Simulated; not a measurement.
Values are calculated unless marked as measured or tabulated.
Task: All-electron atom: U55+ in [Kr] 4d1 (the NIST ground configuration). Code: a radial shooting solver on a logarithmic mesh with Libxc functionals. Model: Dirac Kohn-Sham, LB94 model potential, spin-unpolarised, spherical densities, finite nucleus; open shells fill j = l - 1/2 first; Fermi nuclear charge, rms radius 5.8571 fm. Some entries of the table are withheld. Estimate them.

| orbital | occ. | eigenvalue (hartree) | r(max) (bohr) | <r> (bohr) |
|---|---|---|---|---|
| 1s1/2 | 2 | -4375.167 | (1) | 0.01364 |
| 2s1/2 | 2 | (2) | 0.04850 | 0.05641 |
| 2p1/2 | 2 | -882.2805 | 0.03455 | (3) |
| 2p3/2 | 4 | -740.4353 | 0.04351 | (4) |
| 3s1/2 | 2 | -309.4249 | 0.1362 | 0.1453 |
| 3p1/2 | 2 | -297.2452 | 0.1259 | (5) |
| 3p3/2 | 4 | -263.6232 | 0.1432 | (6) |
| 3d3/2 | 4 | (7) | 0.1098 | 0.1321 |
| 3d5/2 | 6 | (8) | 0.1144 | 0.1373 |
| 4s1/2 | 2 | -146.3886 | 0.2887 | (9) |
| 4p1/2 | 2 | -140.9943 | 0.2826 | 0.2867 |
| 4p3/2 | 4 | -129.7709 | 0.3103 | 0.3126 |
| 4d3/2 | 1 | -121.4682 | 0.2922 | 0.2985 |
| 4d5/2 | 0 | -119.1432 | 0.2995 | 0.3055 |
| 5s1/2 | 0 | -85.62668 | 0.5128 | 0.4946 |
| 5p1/2 | 0 | -83.00574 | 0.5121 | 0.4934 |
| 5p3/2 | 0 | -77.91088 | 0.5493 | 0.5263 |

Result: 
(1) 1s1/2 r(max) (bohr): 0.008125
(2) 2s1/2 eigenvalue (hartree): -909.1146
(3) 2p1/2 <r> (bohr): 0.04562
(4) 2p3/2 <r> (bohr): 0.05582
(5) 3p1/2 <r> (bohr): 0.1362
(6) 3p3/2 <r> (bohr): 0.1535
(7) 3d3/2 eigenvalue (hartree): -244.4090
(8) 3d5/2 eigenvalue (hartree): -237.4939
(9) 4s1/2 <r> (bohr): 0.2921

The run behind this took 0.21 s on one thread (processor not recorded).
